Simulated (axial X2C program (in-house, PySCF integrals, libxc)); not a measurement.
## Bond lengths and stretching modes, held linear, of BrPBr

Calculated with an axial X2C code built on PySCF integrals: two-component X2C with atomic mean-field Coulomb and Gaunt terms, Gaussian nuclei, basis Br dyall-av3z, P dyall-v3z with contracted cores. Spin-free rows use the one-electron spin-free X2C Hamiltonian.

Masses Br 78.918, P 30.974, Br 78.918 u. States: 2c Ω = 1/2 (beyond evenly filled blocks: ω = 1/2); spin-free M_S = 1/2, Λ = 1 (beyond evenly filled blocks: π+α).

HF, spin-free: energies above the lowest point

```csv
r(Br–P) (Å),r(P–Br) (Å),E (meV)
2.2737,2.2737,87.01
2.2737,2.3320,37.32
2.2737,2.3903,17.03
2.3320,2.2737,37.32
2.3320,2.3320,4.40
2.3320,2.3903,0.00
2.3320,2.4486,18.07
2.3903,2.2737,17.03
2.3903,2.3320,0.00
2.3903,2.3903,10.72
2.4486,2.3320,18.07
2.4486,2.4486,89.15
```

Question: Fit a quadratic surface with cubic terms in each bond: where is the minimum, and what are the two stretching wavenumbers?

Answer: At HF, spin-free: bonds 2.357 and 2.357 Å; harmonic stretches 202.9 and 254.1 cm⁻¹; force constants 1.2, 1.2 and coupling 0.71 mdyn/Å.

The other levels and Hamiltonians give:

```
Hamiltonian   level  r(Br–P) (Å)  r(P–Br) (Å)  lower stretch (cm⁻¹)  upper stretch (cm⁻¹)
         2c    PBE0        2.330        2.330                 198.7                 332.5
         2c      HF        2.358        2.358                 202.0                 240.9
         2c  r2SCAN        2.352        2.352                 190.9                 308.6
  spin-free    PBE0        2.328        2.328                 199.7                 337.4
  spin-free  r2SCAN        2.350        2.350                 192.2                 314.1
  spin-free     MP2        2.319        2.319                 202.4                 369.9
```

Each state is one determinant, the lowest of a limited PBE0 search; the stretches come from a fit to these few points and carry an uncertainty of a few per cent. Other orders of the atoms were not compared. Left out for rough or failed fits: MP2 2c. The levels spread by more than a fifth, so the stretches depend strongly on the method. MP2 freezes inner shells (threshold -2 hartree). The molecule was held linear; bending was not examined, so a bent shape may lie lower. Note: functional without a current term on a determinant with orbital currents, of the molecule or an atom.

Run times: 7 timed runs behind this (inputs of 3 atoms) took 16 s of wall time each, on one thread of Arm Neoverse N1. The hosts were shared with other jobs, which can slow a run.
